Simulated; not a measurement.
Results of a calculation; reference values are marked as such.
Species: Fm. Configuration: [Rn] 5f12 7s2.

Code: a radial shooting solver on a logarithmic mesh with Libxc functionals. Model: scalar-relativistic Kohn-Sham, PBEsol, spin-unpolarised, spherical densities, point nucleus.

Energy parts (eV):
part                       energy
total                  -944931.24
kinetic                1161227.65
electron-nucleus      -2438782.95
Hartree                 347398.82
exchange-correlation    -14774.76

Orbitals (lengths in bohr, moments of r in powers of bohr; r(max) is where P^2 peaks; r(90%) holds 90 % of the orbital's charge):
orbital  occ.  eigenvalue (eV)    r(max)  r(90%)
1s          2        -142949.0  0.006889  0.0224
2s          2        -27620.44   0.04215  0.0788
2p          6        -22140.69   0.03708  0.0789
3s          2        -7152.290    0.1202   0.191
3p          6        -5662.094    0.1253   0.204
3d         10        -4545.750    0.1029   0.193
4s          2        -1906.022    0.2666   0.399
4p          6        -1421.773    0.2896   0.439
4d         10        -996.5770    0.2920   0.464
4f         14        -566.4221    0.2496   0.467
5s          2        -437.2811    0.5421   0.797
5p          6        -282.0140    0.6082   0.913
5d         10        -136.4350    0.6781    1.08
5f         12          -4.9956    0.8252    1.83
6s          2         -60.1590     1.138    1.78
6p          6         -24.9627     1.396    2.35
7s          2          -4.0763     3.189    5.69

The highest occupied level is 7s at -4.076 eV. Summed over all electrons, <r^2> = 87.31 bohr^2, which gives a Langevin (diamagnetic) susceptibility term of -69.1 x 10^-6 cm^3/mol. For comparison, the ionisation energy in NIST's Atomic Spectra Database is 6.5 eV (semi-empirical). In exact Kohn-Sham theory the highest level is minus the ionisation energy, but local and semilocal functionals leave it too shallow, through self-interaction and a potential that decays too fast; potentials with the right tail come closer. The density falls to 0.001 e/bohr^3 at r = 5.00 bohr.

Beside tabulated values, note that spin-unpolarised runs miss the spin-polarisation part of the exchange energy of open shells, and scalar-relativistic runs lack spin-orbit coupling.

Run time: the run behind this needed 0.18 s of wall time on one thread (processor not recorded).
